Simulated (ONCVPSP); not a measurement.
# Logarithmic derivatives: gallium (Ga), ONCV

| Quantity | Value |
| --- | --- |
| Element | gallium (Ga) |
| Generator | ONCVPSP 4.0.1 |
| Type | optimised norm-conserving Vanderbilt (ONCV) |
| Functional | PBE |
| Relativity | scalar-relativistic |
| Frozen core | [Ar] 3d10 |
| Valence charge | 3 |
| Reference configuration | 4s2 4p1 |
| Partial waves | 4s: rc 1.80 bohr, ncon 4, nbas 7, qcut 3.6 1/bohr, local; 4p: rc 2.85 bohr, ncon 4, nbas 8, qcut 2.3 1/bohr, 3 projectors, debl 1.2 Ha; d scattering state at 0.06 Ha: rc 2.65 bohr, ncon 3, nbas 8, qcut 3.3 1/bohr, 3 projectors, debl 0.8 Ha |
| Local potential | the s channel |
| Core correction | none |

The phase is arctan(r·R′/R) of the radial function R(r), unwrapped; energies in Ha, scanned from -2 to 5 Ha. A pole is an energy at which the radial function vanishes at the test radius. The pseudo phase is shifted by a multiple of π to meet the all-electron one at the reference energy, and phase errors are pseudo minus all-electron; the curves can meet again beyond the range given. Levels narrower than the energy grid can be missing from the lists of poles.

A narrow feature of the pseudo curve, probably an extra level, lies near 0.36 Ha in the d channel; the grid steps over it, so the window and error are not given (n/a).

Question: For each channel, where are the poles, and over which energies does the pseudopotential scatter like the atom?

Answer:

```json
{"channel": "s", "radius (bohr)": "1.82", "reference energy (Ha)": "-0.33", "poles, all-electron": "2.07", "poles, pseudo": "1.86", "unbroken range about the reference energy with phases within 0.05 rad": "below 2.6", "phase error 1 Ha above the reference energy (rad)": "-0.007"}
{"channel": "p", "radius (bohr)": "2.89", "reference energy (Ha)": "-0.09", "poles, all-electron": "0.49, 3.40", "poles, pseudo": "0.49, 3.40", "unbroken range about the reference energy with phases within 0.05 rad": "the whole range", "phase error 1 Ha above the reference energy (rad)": "+0.000"}
{"channel": "d", "radius (bohr)": "2.69", "reference energy (Ha)": "0.06", "poles, all-electron": "-0.69, 1.61", "poles, pseudo": "1.61", "unbroken range about the reference energy with phases within 0.05 rad": "n/a", "phase error 1 Ha above the reference energy (rad)": "n/a"}
```

Note: ghosts flagged at negative energy: d at -6238.7 eV; GHOST(+) flagged for d at 12.6 eV, d at 435.8 eV. A true bound ghost makes a file unfit for plane-wave use.

Phases in the s channel:

| E (Ha) | all-electron | pseudo |
| --- | --- | --- |
| -1.98 | 1.040 | 1.031 |
| -1.62 | 0.905 | 0.895 |
| -1.26 | 0.668 | 0.658 |
| -0.90 | 0.231 | 0.223 |
| -0.54 | -0.397 | -0.399 |
| -0.18 | -0.883 | -0.884 |
| 0.18 | -1.151 | -1.154 |
| 0.54 | -1.303 | -1.309 |
| 0.90 | -1.399 | -1.408 |
| 1.26 | -1.466 | -1.480 |
| 1.62 | -1.518 | -1.537 |
| 1.98 | -1.560 | -1.587 |
| 2.34 | -1.599 | -1.637 |
| 2.70 | -1.635 | -1.692 |
| 3.06 | -1.672 | -1.762 |
| 3.42 | -1.714 | -1.869 |
| 3.78 | -1.763 | -2.081 |
| 4.14 | -1.829 | -2.666 |
| 4.50 | -1.927 | -3.756 |
| 4.86 | -2.096 | -4.244 |

Run time: the ONCVPSP run behind this needed 3 s (wall time) on one thread (processor not recorded).
